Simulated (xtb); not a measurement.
The aim was a calculation of C4H9O (SMILES CCC[CH]O), doublet, at a GFN2-xTB geometry, atoms displaced at random by about 0.06 Å a coordinate with GFN2-xTB run with xtb.

Here is a job for xtb.
```
$ xtb mol.xyz --gfn 2 --chrg 0 --uhf 1 --ohess --alpb df --json

# file mol.xyz
14

C      2.40063885    -0.22019498    -0.07723591
C      0.90795133    -0.34798894    -0.59508605
C      0.04152702     0.56769818     0.27911338
C     -1.40542164     0.61249960    -0.23399378
O     -2.13963435    -0.34068189     0.51263532
H      3.06095441    -0.95228689    -0.52564249
H      2.69533761     0.72472322    -0.25683369
H      2.44003721    -0.37210381     1.02965878
H      0.49489203    -1.41406965    -0.27813747
H      0.80479218    -0.21834585    -1.56081752
H      0.02369318     0.44640305     1.39621173
H      0.34809907     1.57150378     0.09405083
H     -1.70183532     0.76497540    -1.03835480
H     -2.98334951    -0.45924333     0.10831697
```

It wrote (shortened):

```
   ID    Z sym.   atoms
    1    6 C      1-4
    2    8 O      5
    3    1 H      6-14

           -------------------------------------------------
          |                Calculation Setup                |
           -------------------------------------------------

########################################################################
[ERROR] Program stopped due to fatal error
-2- Could not setup defaults
-1- solv_model_loadInternalParam: solvent: 'df' is not parametrized
########################################################################
```

Find the mistake and give the fix.

The solvent name is misspelt. The program stops before any SCF cycle: `-1- solv_model_loadInternalParam: solvent: 'df' is not parametrized`. Mend: a solvent from the ALPB list, or none as in the mended run.
```diff
-$ xtb mol.xyz --gfn 2 --chrg 0 --uhf 1 --ohess --alpb df --json
+$ xtb mol.xyz --gfn 2 --chrg 0 --uhf 1 --ohess --json
```
The mended run converges to -17.13854 Eh.
